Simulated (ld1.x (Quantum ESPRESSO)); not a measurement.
What one change does to a pseudopotential (lawrencium, ultrasoft)

```
Element                 : lawrencium
Generator               : ld1.x (Quantum ESPRESSO) 7.5
Type                    : ultrasoft
Functional              : PBE
Relativity              : scalar-relativistic
Frozen core             : [Rn]
Valence charge          : 17
Reference configuration : 5f14 6d0 7s2 7p0 (charge +1)
Partial waves           : 7s (bound): rcut 2.90, rcutus 3.20 bohr; 7s channel at -0.45 Ry: rcut 2.90, rcutus 3.20 bohr; 7p (bound, empty): rcut 2.55, rcutus 3.35 bohr; 7p channel at 4.45 Ry: rcut 2.55, rcutus 3.35 bohr; 6d (bound, empty): rcut 2.85, rcutus 3.00 bohr; 6d channel at 1.65 Ry: rcut 2.85, rcutus 3.00 bohr; 5f (bound): rcut 1.25, rcutus 1.55 bohr; 5f channel at -1.1 Ry: rcut 1.25, rcutus 1.55 bohr
Local potential         : all-electron potential smoothed inside 2.20 bohr (lloc = -2)
Core correction         : none
Augmentation charge     : PSQ, inside the norm-conserving radii
```

Change: core correction a·sin(br)/r model core inside 1.12 bohr.

Cutoffs: the cutoffs (Ry, on a coarse ladder) from which the occupation-weighted sum of valence levels, in a spherical-Bessel basis at the reference potential, stays within 10 and 1 mRy of its value at 400 Ry; they do not see the model core or the augmentation charge, which bear on the density cutoff. Errors are all-electron minus pseudo energies relative to the spin-unpolarised reference configuration.

What does the change do?

The potential gets neither clearly harder nor softer (80 Ry and 140 Ry → 80 Ry and 140 Ry); of the 7 tests that both files solve, the error grows in 3 and shrinks in 4 by more than 15 % and 0.3 meV (median size 42.4 → 33.2 meV); neither file shows a bound ghost. A model core, the more so a compact one, raises the density cutoff, which this test does not measure.

```tsv
quantity	base	changed
cutoff, loose	80 Ry	80 Ry
cutoff, tight	140 Ry	140 Ry
bound ghosts	none	none
error for 5f14 6d0 7s2 7p1, meV [ΔE -3.86 eV]	+13	+1.0
error for 5f14 6d0 7s1 7p0, meV [ΔE 14.82 eV]	+42	-33
error for 5f14 6d0 7s0 7p0, meV [ΔE 36.72 eV]	+320	-153
error for 5f14 6d0.5 7s1.5 7p1, meV [ΔE -2.04 eV]	-4.5	-15
error for 5f13 6d1 7s2 7p0, meV [ΔE 13.71 eV]	-26	-98
error for 5f13 6d1 7s2 7p1, meV [ΔE 9.60 eV]	+106	+29
error for 5f13 6d0 7s2 7p1, meV [ΔE 17.43 eV]	-321	-452
s: phases at 3.66 bohr within 0.05 rad from the reference energy up to (Ry; the scan ends near 5)	0.8	0.8
p: phases at 3.66 bohr within 0.05 rad from the reference energy up to (Ry; the scan ends near 5)	2.3	2.3
d: phases at 3.66 bohr within 0.05 rad from the reference energy up to (Ry; the scan ends near 5)	2.4	2.4
f: phases at 3.66 bohr within 0.05 rad from the reference energy up to (Ry; the scan ends near 5)	n/a	n/a
lowest overlap eigenvalue by channel	s 0.33, p 0.08, d 0.87, f 1.00	s 0.33, p 0.08, d 0.87, f 1.00
```

Time and hardware: of two timed runs behind this, the shorter needed 2.7 s of wall time and the longer 4.2 s, on one thread (processor not recorded).
